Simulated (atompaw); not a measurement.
## Before and after: PAW (atompaw) potential for Ra (Z = 88)

Ra, PAW, made with atompaw 4.2.0.5 (PBE, scalar-relativistic). Core [Xe] 4f14 5d10, reference 6s2 6p6 6d0 7s1 7p1. Waves: 6s (bound): rc 2.80 bohr; 7s (bound): rc 2.55 bohr; 6p (bound): rc 3.00 bohr; 7p (bound): rc 3.00 bohr; 6d (bound, empty): rc 3.00 bohr; 6d channel at 1.85 Ry: rc 3.00 bohr. Local part: troulliermartins scheme with l = 3 at 0 Ry, radius 2.90 bohr. Core correction: smooth core density matched at 3.00 bohr. Augmentation charge: sinc compensation charge, radius 2.20 bohr; PAW radius 3.00 bohr; waves and projectors: custom polynom2 7 10 vanderbiltortho.

Change: all radii scaled by about 1.30 (s 3.64, p 3.90, d 3.90 bohr); local potential troulliermartins scheme with l = 3 at 0 Ry, radius 3.76 bohr; augmentation sinc compensation charge, radius 2.86 bohr; PAW radius 3.90 bohr; waves and projectors: custom polynom2 7 10 vanderbiltortho; core correction smooth core density matched at 3.90 bohr.

Cutoffs: the cutoffs (Ry, on a coarse ladder) from which the occupation-weighted sum of valence levels, in a spherical-Bessel basis at the reference potential, stays within 10 and 1 mRy of its value at 400 Ry; they do not see the model core or the augmentation charge, which bear on the density cutoff.

Task: What does the change do?

Result: The potential gets softer (18 Ry and 45 Ry → 10 Ry and 25 Ry); both files keep a bound ghost (s). A larger radius leaves more room for a smooth pseudo-wave, so fewer plane waves are needed.

```csv
quantity,base,changed
"cutoff, loose",18 Ry,10 Ry
"cutoff, tight",45 Ry,25 Ry
loose cutoff by channel (10 mRy a level),"s 12 Ry, p 10 Ry","s 6 Ry, p 6 Ry"
bound ghosts,s,s
lowest overlap eigenvalue by channel,"s 1.00, p 0.82, d 0.87","s 0.78, p 0.87, d 0.84"
```

 A true bound ghost makes a file unfit for plane-wave use even where its test errors are small: the radial tests pick states by their node count and pass the ghost by. The cutoffs see the waves, projectors and local potential, not the compensation charge or the core.

Time and hardware: of two timed runs behind this, the shorter took 8.8 s of wall time and the longer 8.9 s, on one thread (processor not recorded).
